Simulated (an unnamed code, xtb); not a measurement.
One start relaxed at several levels (xtb for GFN2-xTB, else the unnamed code in def2-TZVP; correlated levels with the program's default frozen cores; the unnamed code runs restricted): C2H4Ge (intended: SMILES [CH]1=[CH][GeH2]1), flat 2D drawing taken as the geometry.

```xyz
7

C      0.7653    -0.7542     0.3736
C      0.6758     0.4928    -0.7710
Ge    -0.6733     0.1222     0.1857
H      1.3297    -1.5384     0.8656
H      1.1411     1.0901    -1.5471
H     -1.5567    -0.5797     1.2485
H     -1.6820     1.1673    -0.3552
```
Charge 0, spin multiplicity 1.

MP2 started from a stationary point reached with PBE0/def2-TZVP. The start has about C2v symmetry, which a relaxation tends to keep; saddle points are then followed down their imaginary modes, and whether a run stops on one can hang on numerical noise. Bonds are judged by distance (1.2 times the sum of covalent radii, 1.32 for bridging hydrogen, 1.5 where pieces are held stiffly; atoms across a flat four-ring of two O, N, S or halogen bridges, and doubly bridged s-block atoms, are not joined).

| level | first stationary point | lowering from it (kcal/mol) | final structure | point group | C–C bonds (Å) | C–Ge bonds (Å) | C–H bonds (Å) | lowest mode (cm⁻¹) | rough cost (core-s, shared machine) |
|---|---|---|---|---|---|---|---|---|---|
| GFN2-xTB | saddle of order 2, 642i, 175i cm⁻¹ | 36.7 | same bonds | C2v | 1.339 | 1.903 | 1.076 | 154 | - |
| PBE | first-order saddle, 1069i cm⁻¹ | 55.3 | same bonds | C2v | 1.329 | 1.930 | 1.091 | 419 | 200 |
| PBE0 | first-order saddle, 1045i cm⁻¹ | 57.0 | same bonds | C2v | 1.320 | 1.911 | 1.084 | 476 | 200 |
| MP2 | first-order saddle, 1031i cm⁻¹ | 59.4 | same bonds | C2v | ___ | ___ | ___ | ___ | 500 (from a pre-relaxed start) |

Q: Estimate the withheld MP2 entries.

A: 
- MP2, C–C bonds (Å): 1.332
- MP2, C–Ge bonds (Å): 1.913
- MP2, C–H bonds (Å): 1.083
- MP2, lowest mode (cm⁻¹): 507

The multiplicity was held at 1; other spin states were not compared, and one may lie lower.
